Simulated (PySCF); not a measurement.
This PySCF input asks for the NMR shieldings of SMILES [O+]([GaH2-][NH]C)(C)CCC#N, C₅H₁₃GaN₂O; the geometry comes from GFN2-xTB.

```python
import basis_set_exchange as bse
import numpy as np
from pyscf import gto, dft
from pyscf.prop import nmr

atoms = """
C    -2.454626   -1.711619   -0.324232
N    -1.928053   -0.353068   -0.455030
Ga   -1.426894    0.748112    0.936316
O     0.640162    1.236238    0.424821
C     1.009529    2.546276    0.039627
C     1.694388    0.301257    0.261534
C     1.217482   -1.066127    0.744894
C     2.198419   -2.083280    0.478264
N     2.983079   -2.885175    0.261328
H    -1.999018   -2.387188   -1.059513
H    -2.219462   -2.083138    0.676967
H    -3.541637   -1.754672   -0.454392
H    -2.244745    0.050310   -1.332007
H    -1.852168    2.239314    0.929036
H    -1.205399    0.024091    2.288693
H     1.824471    2.916808    0.669970
H     0.127439    3.171443    0.175816
H     1.319671    2.569458   -1.009871
H     1.979659    0.250550   -0.799604
H     2.569265    0.632241    0.841522
H     0.282830   -1.312623    0.225470
H     1.015198   -1.029822    1.820636
"""
names = dict.fromkeys(["C", "N", "Ga", "O", "H"], "pcSseg-1")
basis = {el: gto.basis.parse(bse.get_basis(n, elements=[el], fmt="nwchem")) for el, n in names.items()}
mol = gto.M(atom=atoms, basis=basis, charge=0, verbose=0)
mf = dft.RKS(mol, xc="PBE0")
mf.grids.level = 2
mf.grids.alignment = dft.numint.BLKSIZE   # the property module wants whole blocks of grid points
mf.conv_tol = 1e-9
mf.kernel()

calc = nmr.RKS(mf)   # GIAO
C = mf.mo_coeff
Co = C[:, mf.mo_occ > 0]
resp = mf.gen_response(singlet=True, hermi=2)
def vind(x):   # induced exchange potential for any number of trial vectors
    d = np.einsum("pi,xij,qj->xpq", C, 2 * x.reshape(-1, C.shape[1], Co.shape[1]), Co, optimize=True)
    return np.einsum("xpq,pi,qj->xij", resp(d - d.transpose(0, 2, 1)), C, Co, optimize=True).ravel()
mo1, _ = nmr.rhf.solve_mo1(calc, with_cphf=vind)
sigma = calc.kernel(mo1)
for i, s in enumerate(sigma):   # ppm
    print("%2d %-2s %9.2f" % (i, mol.atom_pure_symbol(i), np.trace(s) / 3))
```

Q: What does it print?

A: 
```
 0 C     149.19
 1 N     221.79
 2 Ga   1405.89
 3 O     307.53
 4 C     124.27
 5 C     112.44
 6 C     167.81
 7 C      66.52
 8 N     -35.09
 9 H      28.54
10 H      28.77
11 H      28.43
12 H      30.89
13 H      27.10
14 H      27.13
15 H      28.32
16 H      27.21
17 H      28.35
18 H      27.85
19 H      27.86
20 H      27.47
21 H      28.68
```

These numbers come from an equivalent density-fitted implementation of the same equations, which agrees with the script to about 0.01 ppm for H and up to a few tenths of a ppm for heavy atoms, so last digits may differ.

Relativistic effects, spin–orbit coupling among them, are left out; they matter for Ga and for the light atoms bonded to it.

Size and cost of the density-fitted run: 242 basis functions, 120 s wall time on 1 thread of an Arm Neoverse N1, shared host; peak memory 1.1 GiB.
